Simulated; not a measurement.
Isolated molecules relaxed with PBE0-D4/def2-TZVP; ΔE leaves out vibrations. CCSD(T)/CBS adds triple-zeta CCSD(T) − MP2 to the extrapolated MP2 energy (def2 sets, frozen cores). Functionals use def2-TZVPP. Each species was taken in one conformer, which may not be the lowest.

Consider the substitution at a C–N bond: `O=CNCF` + `OC[SiH2]O` → `O=CO[SiH2]CO` + `NCF`.

**Question.** Is it downhill or uphill in electronic energy at CCSD(T)/CBS, and by how much? (Best estimate.)

**Answer.** Computed: Uphill: ΔE = +3.4 kJ/mol.

**Question.** What do these levels give: PBE-D4, ωB97M-V, B2PLYP, PBE, r2SCAN, SCS-MP2/def2-TZVPP, CCSD(T)/def2-TZVPP, HF/def2-QZVPP, MP2/def2-QZVPP, SCS-MP2/def2-QZVPP, HF/CBS(def2), CCSD/CBS(def2)? (Estimate.)

**Answer.** The program gave: PBE-D4 8.0, ωB97M-V 2.3, B2PLYP 4.2, PBE 8.8, r2SCAN 7.4, SCS-MP2/def2-TZVPP 2.2, CCSD(T)/def2-TZVPP 1.5, HF/def2-QZVPP -2.2, MP2/def2-QZVPP 5.6, SCS-MP2/def2-QZVPP 3.5, HF/CBS(def2) -2.1, CCSD/CBS(def2) 3.4 kJ/mol.

Largest T1 diagnostic among the species: 0.014.

In def2-TZVPP, CCSD(T) changes the Hartree–Fock value by +3.9 kJ/mol (the triples alone add +0.1 kJ/mol) and MP2 changes it by +6.8 kJ/mol.

Wall-clock times of runs on species here (7 to 12 atoms): PBE-D4/def2-TZVPP single point (4 runs), 1.1 to 3.4 s each; CCSD(T)/def2-TZVPP single point (4 runs), 13 s to 5.6 min each. They ran on 2 to 4 threads of various AMD EPYC and Arm Neoverse processors. The hosts were shared with other jobs. The program was a development build.
